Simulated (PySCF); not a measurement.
Compound: C2H8N2O2Si.
Numbering: `[CH3:1][C:2](=[O:3])[O:4][SiH:5]([NH2:6])[NH2:7]` (hydrogens: H8, H9, H10 on C1; H11 on Si5; H12, H13 on N6; H14, H15 on N7)

Method: core-valence-separated Tamm–Dancoff BHandHLYP/aug-pcX-1 (pcseg-1 on H, def2-SVPD on Si) in PySCF, non-relativistic, gas phase, PBE0-D3(BJ)/def2-SVP geometry. No empirical shift is added; at this level the pattern usually sits a few eV under experiment.

Question: List the nitrogen K-edge absorption lines.

Answer: 
```
E (eV)       f  core hole on  main final orbital
399.04  0.0079            N6         LUMO (44 %)
399.19  0.0080            N7       LUMO+2 (35 %)
400.05  0.0330            N6              spread
400.19  0.0314            N7              spread
400.52  0.0193            N7              spread
400.63  0.0194            N6       LUMO+2 (31 %)
400.93  0.0046            N7         LUMO (51 %)
401.19  0.0107            N6              spread
401.22  0.0110            N7       LUMO+3 (57 %)
401.39  0.0114            N6              spread
401.62  0.0019            N6              spread
```

The first line with a tenth or more of the strongest one's intensity is at 399.04 eV (f = 0.008), with the hole on N6 (silicon-bound nitrogen). The strongest listed is at 400.05 eV (f = 0.033; N6).

Question: List the oxygen K-edge absorption lines.

Answer: 
| E (eV) | f | core hole on | main final orbital | polarisation |
| --- | --- | --- | --- | --- |
| 529.46 | 0.0451 | O3 | LUMO+3 (61 %) | normal to the local trigonal plane |
| 532.58 | 0.0191 | O4 | LUMO+3 (63 %) | – |
| 533.39 | 0.0001 | O3 | LUMO (49 %) | – |
| 534.04 | 0.0024 | O3 | LUMO+1 (47 %) | mixed |
| 534.08 | 0.0004 | O4 | LUMO (67 %) | – |
| 534.26 | 0.0012 | O3 | LUMO (38 %) | mixed |
| 534.50 | 0.0008 | O3 | spread | – |
| 534.86 | 0.0076 | O4 | spread | – |
| 534.90 | 0.0035 | O3 | LUMO+4 (45 %) | in the local trigonal plane |
| 534.96 | 0.0131 | O4 | LUMO+2 (43 %) | – |
| 534.97 | 0.0006 | O3 | LUMO+6 (63 %) | – |

The first line with a tenth or more of the strongest one's intensity is at 529.46 eV (f = 0.045), with the hole on O3 (carbonyl oxygen), polarised normal to the local trigonal plane: a 1s→π* resonance. It is also the strongest listed.

Question: What does the C 1s absorption edge look like?

Answer: 
```json
{"E (eV)": "285.12", "f": "0.0879", "core hole on": "C2", "main final orbital": "LUMO+3 (61 %)", "polarisation": "normal to the local trigonal plane"}
{"E (eV)": "285.47", "f": "0.0054", "core hole on": "C1", "main final orbital": "LUMO+3 (72 %)", "polarisation": "–"}
{"E (eV)": "285.69", "f": "0.0072", "core hole on": "C1", "main final orbital": "LUMO (49 %)", "polarisation": "–"}
{"E (eV)": "286.65", "f": "0.0339", "core hole on": "C1", "main final orbital": "spread", "polarisation": "–"}
{"E (eV)": "286.86", "f": "0.0290", "core hole on": "C1", "main final orbital": "spread", "polarisation": "–"}
{"E (eV)": "287.31", "f": "0.0010", "core hole on": "C1", "main final orbital": "LUMO+6 (30 %)", "polarisation": "–"}
{"E (eV)": "287.65", "f": "0.0035", "core hole on": "C1", "main final orbital": "LUMO (40 %)", "polarisation": "–"}
{"E (eV)": "287.84", "f": "0.0063", "core hole on": "C1", "main final orbital": "LUMO+2 (54 %)", "polarisation": "–"}
{"E (eV)": "288.17", "f": "0.0128", "core hole on": "C1", "main final orbital": "spread", "polarisation": "–"}
{"E (eV)": "288.48", "f": "0.0078", "core hole on": "C1", "main final orbital": "LUMO+16 (36 %)", "polarisation": "–"}
{"E (eV)": "288.69", "f": "0.0075", "core hole on": "C1", "main final orbital": "spread", "polarisation": "–"}
```

The first line with a tenth or more of the strongest one's intensity is at 285.12 eV (f = 0.088), with the hole on C2 (carbonyl carbon), polarised normal to the local trigonal plane: a 1s→π* resonance. It is also the strongest listed.

Roots within 0.03 eV whose holes lie on the same, on equivalent or on shared atoms are summed into one line, and the highest roots are left out, as the search may have cut off their partners. Final orbitals are the ground state's empty Kohn–Sham orbitals. A dash: too weak, shared between unlike atoms, or no plane or axis to refer to.

Question: What length of transition dipole belongs to the line at 401.19 eV?

Answer: From f = (2/3) ΔE |μ|² in atomic units, with ΔE = 14.743 Eh and f = 0.0107: |μ| = 0.033 au = 0.08 D.

The ionisation thresholds weren't computed; near and above them a finite basis only mimics Rydberg series and continuum.

The run took 60 s on an Arm Neoverse N1 with one thread, no GPU, shared host with 64 logical CPUs at a one-minute load of 58, and the process peaked at 0.94 GiB of memory.

Conformer computed: `[CH3:1][C:2](=[O:3])[O:4][SiH:5]([NH2:6])[NH2:7]`: C1–C2–O4–Si5 -177°, C2–O4–Si5–N6 -176°, H–N6–Si5–O4 -31°, H–N6–Si5–O4 -177°, H–N7–Si5–O4 -68°, H–N7–Si5–O4 74°.

One conformer stands for the species.
